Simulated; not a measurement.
`C[C@@H]1CCC[C@@H](C)C1` → `CC(C)=CC(C)(C)C`  (isomerisation)

Program: an electronic-structure code. Geometries: PBE0-D4/def2-TZVP. ΔE: electronic, gas phase. CBS: MP2 limit from def2 TZ/QZ plus the TZ coupled-cluster correction, frozen cores. DFT in def2-TZVPP.

CCSD(T)/CBS gives +19.3 kcal/mol.

(1) Another level gave +19.3 kcal/mol. Which?
A. SCS-MP2/def2-TZVPP
B. revPBE/def2-TZVPP
C. r2SCAN0/def2-TZVPP
D. BLYP-D4/def2-TZVPP

Largest T1 diagnostic among the species: 0.009.

Answers

(1) A. SCS-MP2/def2-TZVPP 19.3, revPBE 16.0, BLYP-D4 13.2, r2SCAN0 21.7 kcal/mol.

The D4 term adds +1.0 kcal/mol with B3LYP and +0.5 kcal/mol with PBE0; it sums over pairs of atoms, weighted by their polarisabilities, and B3LYP, whose exchange is more repulsive, gets the larger term. From r2SCAN to r2SCAN0 (25 % exact exchange), in def2-TZVPP and without D4, ΔE moves by +2.7 kcal/mol. Leaving LDA and LC-ωPBE aside and taking each functional with its dispersion term where it has one, the values, not all of them listed here, spread over 10.3 kcal/mol, from BLYP-D4 to PBE-QIDH. LDA lies +6.1 kcal/mol from PBE without D4.

B3LYP here is the variant with VWN-RPA as its local correlation; programs differ in this.

CCSD(T)/CBS has its own doubt, a few kJ/mol and more with outer-core shells, so smaller differences from it don't rank the levels.

Wall times of runs on species here (24 atoms): PBE0-D4/def2-TZVPP single point (2 runs), 9 to 15 s each; LC-wPBE/def2-TZVPP single point (2 runs), 3.4 to 23 s each; PBE0-D4/def2-TZVP relaxation (2 runs), 34 to 35 s each; CCSD(T)/def2-TZVPP single point (2 runs), 26 to 44 s each. They ran on one NVIDIA H100 GPU, with 4 to 5 threads of AMD EPYC 7R13. The hosts and some GPUs were shared with other jobs. The program was a development build.
